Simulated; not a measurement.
Bi II, 82 electrons, occupied as [Hg] 6p2.

Calculated with a radial shooting solver on a logarithmic mesh with Libxc functionals: Dirac Kohn-Sham, LDA (Slater exchange, Perdew-Wang correlation), spin-unpolarised, spherical densities, finite nucleus; open shells fill j = l - 1/2 first; Fermi nuclear charge, rms radius 5.5211 fm.

Energy parts (eV):
total: -586763.83
kinetic: 685150.74
electron-nucleus: -1486577.43
Hartree: 225186.21
exchange-correlation: -10523.36

Orbitals (lengths in bohr, moments of r in powers of bohr; <r^-3> diverges for s and p1/2):
| orbital | occ. | eigenvalue (eV) | <r^-3> | <r> |
|---|---|---|---|---|
| 1s1/2 | 2 | -90388.16 | - | 0.01581 |
| 2s1/2 | 2 | -16234.60 | - | 0.06583 |
| 2p1/2 | 2 | -15610.95 | - | 0.05390 |
| 2p3/2 | 4 | -13294.00 | 24400 | 0.06294 |
| 3s1/2 | 2 | -3923.400 | - | 0.1712 |
| 3p1/2 | 2 | -3639.009 | - | 0.1616 |
| 3p3/2 | 4 | -3120.365 | 5788 | 0.1781 |
| 3d3/2 | 4 | -2649.523 | 1018 | 0.1545 |
| 3d5/2 | 6 | -2539.457 | 826.6 | 0.1595 |
| 4s1/2 | 2 | -905.0469 | - | 0.3772 |
| 4p1/2 | 2 | -781.0632 | - | 0.3779 |
| 4p3/2 | 4 | -652.9902 | 1435 | 0.4128 |
| 4d3/2 | 4 | -450.1110 | 230.0 | 0.4163 |
| 4d5/2 | 6 | -426.1985 | 182.2 | 0.4274 |
| 4f5/2 | 6 | -162.5971 | 40.67 | 0.4381 |
| 4f7/2 | 8 | -157.1019 | 38.49 | 0.4443 |
| 5s1/2 | 2 | -164.4867 | - | 0.8311 |
| 5p1/2 | 2 | -121.2713 | - | 0.8843 |
| 5p3/2 | 4 | -96.3784 | 274.8 | 0.9749 |
| 5d3/2 | 4 | -36.0494 | 29.85 | 1.211 |
| 5d5/2 | 6 | -33.0301 | 22.96 | 1.255 |
| 5f5/2 | 0 | -0.9284 | 0.001761 | 14.86 |
| 5f7/2 | 0 | -0.9283 | 0.001726 | 14.86 |
| 6s1/2 | 2 | -21.6377 | - | 2.135 |
| 6p1/2 | 2 | -12.8449 | - | 2.586 |
| 6p3/2 | 0 | -10.5636 | 24.29 | 2.913 |
| 7s1/2 | 0 | -4.5727 | - | 5.526 |

The highest occupied level is 6p1/2 at -12.845 eV. Summed over all electrons, <r^2> = 58.19 bohr^2, which gives a Langevin (diamagnetic) susceptibility term of -46.1 x 10^-6 cm^3/mol. The electron density at the nucleus is 2.957e+06 e/bohr^3. For comparison, the ionisation energy in NIST's Atomic Spectra Database is 16.703 eV (measured). In exact Kohn-Sham theory the highest level is minus the ionisation energy, but local and semilocal functionals leave it too shallow, through self-interaction and a potential that decays too fast; potentials with the right tail come closer. The density falls to 0.001 e/bohr^3 at r = 4.20 bohr.

Beside tabulated values, note that spin-unpolarised runs miss the spin-polarisation part of the exchange energy of open shells.

Cost: the calculation behind this needed 0.24 s of wall time on one thread of Arm Neoverse N1. The host was shared, so the time is rough.
